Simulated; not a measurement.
Reactions of `[CH3][In]([SH])[SiH2]O`.

Program: an electronic-structure code. Geometries: PBE0-D4/def2-TZVP. ΔE: electronic, gas phase. CBS: MP2 limit from def2 TZ/QZ plus the TZ coupled-cluster correction, frozen cores. This one scheme is used for every species. DFT in def2-TZVPP. B3LYP here is the variant with VWN-RPA as its local correlation; programs differ in this. Open shells (•) are unrestricted, without spin–orbit coupling. def2 core potentials past Kr. For Br, In, Sn outer-core shells are correlated without core-valence functions, which leaves a few kJ/mol of doubt a bond. Scalar relativity is left out up to krypton. One conformer a species, not always the lowest.

```tsv
reaction	B3LYP-D4 (kJ/mol)	ωB97M-V (kJ/mol)	MP2/CBS(def2) (kJ/mol)	CCSD(T)/CBS(def2) (kJ/mol)
`[CH3][In]([SH])[SiH2]O` + `S[SiH2][SnH3]` → `O[SiH2][SiH2][SnH3]` + `[CH3][In]([SH])[SH]`	-21	-19	-22	-25
`[CH3][In]([SH])[SiH2]O` + `C=C[SiH2]N` → `C=C[SiH2]N[SiH2]O` + `[CH3][InH][SH]`	-52	-59	-56	-55
`[CH3][In]([SH])[SiH2]O` → `[CH3][In][SH]`• + `O[SiH2]`•	242	268	279	272
`[CH3][In]([SH])[SiH2]O` + `F[Si](S)(Cl)Cl` → `O[SiH2]S[Si](F)(Cl)Cl` + `[CH3][InH][SH]`	-55	-61	-60	-56
`[CH3][In]([SH])[SiH2]O` + `Cl[SiH2]Br` → `O[SiH2][SiH2]Br` + `[CH3][In]([SH])[Cl]`	-11	-6	-3	-10
`[CH3][In]([SH])[SiH2]O` + HCl → `[CH3][In]([SH])[Cl]` + `O[SiH3]`	-104	-107	-111	-107
```

Largest T1 diagnostic: 0.016, for `[CH3][In][SH]`•.

Wall times of runs on species here (2 to 15 atoms): PBE0-D4/def2-TZVPP single point (16 runs), 0.2 to 10 s each on 2 to 4 threads, plus one NVIDIA H100 GPU for 3 of the runs; PBE0-D4/def2-TZVP vibrational analysis (12 runs), 1.5 s to 5.3 min each on 2 to 4 threads. They ran on various AMD EPYC, Arm Neoverse and Intel Xeon processors (where recorded). Some hosts and some GPUs were shared with other jobs. The program was a development build.
